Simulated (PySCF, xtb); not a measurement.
C₃H₁₀OSi₂, SMILES CC(=O)[SiH2]C[SiH3].

GFN2-xTB run with xtb 6.7.1 at its own geometry gives an orbital gap of 2.74 eV and a dipole moment of 2.32 D.

The structure is a stationary point at PBE0-D3(BJ)/def2-SVP. This is a generated structure with no PubChem entry under its InChIKey; it may be hypothetical. The values are those of a single conformer.

Problem. What does PBE/def2-TZVP in PySCF give? (Estimate from the structure and the level; the computed values follow.)

Solution. gap 3.16 eV (levels -5.48 and -2.32 eV), dipole 1.88 D.
